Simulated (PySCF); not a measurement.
**[Hf(CN)2]2+ at several levels of theory**

Computed with PySCF 2.14.0 (density fitting, no spin-orbit coupling) at the geometry relaxed with PBE0:

```xyz
5
[Hf(CN)2]2+ (singlet)
Hf    0.0000    0.0000   -0.7479
C     1.5302    0.0000    0.6181
N     2.4365    0.0000    1.3743
C    -1.5302    0.0000    0.6181
N    -2.4365    0.0000    1.3743
```

| level | basis | state | HOMO (eV) | gap (eV) | charge on Hf1 (e) | dipole about the centre of mass (D) | largest force component (eV/Å) |
| --- | --- | --- | --- | --- | --- | --- | --- |
| PBE0 | Hf def2-SVP with ECP60, C def2-SVP, N def2-SVP | singlet | -20.59 | 4.45 | 1.99 | 4.82 | 0.01 |
| CAM-B3LYP | the same | singlet | -21.82 | 6.47 | 2.00 | 5.17 | 0.62 |
| PBE0 | Hf def2-TZVP with ECP60, C def2-TZVP, N def2-TZVP | singlet | -20.47 | 4.43 | 1.98 | 4.84 | 0.59 |

Charges are Mulliken's, which hang on the basis. The relaxation used the grid (50, 194), these runs (75, 302) or, all-electron (x2c bases, spin-free X2C Hamiltonian), (99, 590).

What does BLYP with Hf def2-SVP with ECP60, C def2-SVP, N def2-SVP give here?

state singlet, HOMO (eV) -19.07, gap (eV) 2.09, charge on Hf1 (e) 1.82, dipole about the centre of mass (D) 3.97, largest force component (eV/Å) 1.44. Time: 3.8 s on 2 threads of INTEL(R) XEON(R) PLATINUM 8581C CPU @ 2.10GHz (Emerald Rapids) (shared host), from an already converged density.

In the first row's basis the gap widens with exact exchange: 2.1 eV for BLYP (none); 4.5 eV for PBE0 (a fixed share); 6.5 eV for CAM-B3LYP (rising or full at long range).
